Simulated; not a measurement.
The numbers below are computed, except where a source is named.
All-electron atom: the californium ion Cf43+ in [Kr] 4d10 4f9.

Code: a radial shooting solver on a logarithmic mesh with Libxc functionals. Model: Dirac Kohn-Sham, LB94 model potential, spin-unpolarised, spherical densities, finite nucleus; open shells fill j = l - 1/2 first; Fermi nuclear charge, rms radius 5.84 fm (estimated from 0.836 A^(1/3) + 0.57 fm).

Energy parts (eV):
kinetic: 1113798.98
electron-nucleus: -2190712.16
Hartree: 219101.29
(The LB94 potential has no energy functional, so no total or exchange-correlation energy is given.)

Orbitals (lengths in bohr, moments of r in powers of bohr):
1s1/2: occ. 2; eigenvalue (eV) -137275.5; <r^2> 0.0002175; small-component weight 1.48e-01
2s1/2: occ. 2; eigenvalue (eV) -27705.79; <r^2> 0.003164; small-component weight 3.54e-02
2p1/2: occ. 2; eigenvalue (eV) -26893.44; <r^2> 0.002140; small-component weight 3.57e-02
2p3/2: occ. 4; eigenvalue (eV) -21585.38; <r^2> 0.003294; small-component weight 2.93e-02
3s1/2: occ. 2; eigenvalue (eV) -8403.809; <r^2> 0.02041; small-component weight 1.23e-02
3p1/2: occ. 2; eigenvalue (eV) -8022.277; <r^2> 0.01815; small-component weight 1.23e-02
3p3/2: occ. 4; eigenvalue (eV) -6770.797; <r^2> 0.02404; small-component weight 1.05e-02
3d3/2: occ. 4; eigenvalue (eV) -6163.516; <r^2> 0.01786; small-component weight 1.04e-02
3d5/2: occ. 6; eigenvalue (eV) -5918.438; <r^2> 0.01941; small-component weight 9.91e-03
4s1/2: occ. 2; eigenvalue (eV) -3369.846; <r^2> 0.08943; small-component weight 4.83e-03
4p1/2: occ. 2; eigenvalue (eV) -3193.336; <r^2> 0.08759; small-component weight 4.77e-03
4p3/2: occ. 4; eigenvalue (eV) -2832.692; <r^2> 0.1099; small-component weight 4.07e-03
4d3/2: occ. 4; eigenvalue (eV) -2551.778; <r^2> 0.1046; small-component weight 3.90e-03
4d5/2: occ. 6; eigenvalue (eV) -2484.093; <r^2> 0.1109; small-component weight 3.74e-03
4f5/2: occ. 6; eigenvalue (eV) -2126.335; <r^2> 0.09380; small-component weight 3.45e-03
4f7/2: occ. 3; eigenvalue (eV) -2106.225; <r^2> 0.09640; small-component weight 3.39e-03
5s1/2: occ. 0; eigenvalue (eV) -1792.986; <r^2> 0.2922; small-component weight 2.26e-03
5p1/2: occ. 0; eigenvalue (eV) -1711.569; <r^2> 0.2977; small-component weight 2.21e-03
5p3/2: occ. 0; eigenvalue (eV) -1574.110; <r^2> 0.3518; small-component weight 2.00e-03

The highest occupied level is 4f7/2 at -2106.2 eV. The electron density at the nucleus is 1.027e+07 e/bohr^3. For comparison, the ionisation energy in NIST's Atomic Spectra Database is 2050 eV (theoretical). In exact Kohn-Sham theory the highest level is minus the ionisation energy, but local and semilocal functionals leave it too shallow, through self-interaction and a potential that decays too fast; potentials with the right tail come closer. Summed over all electrons, <r^2> = 3.115 bohr^2, which gives a Langevin (diamagnetic) susceptibility term of -2.47 x 10^-6 cm^3/mol. The density falls to 0.001 e/bohr^3 at r = 0.93 bohr.

Beside tabulated values, note that spin-unpolarised runs miss the spin-polarisation part of the exchange energy of open shells.

The calculation behind this took 0.16 s (wall time) on one thread (processor not recorded).
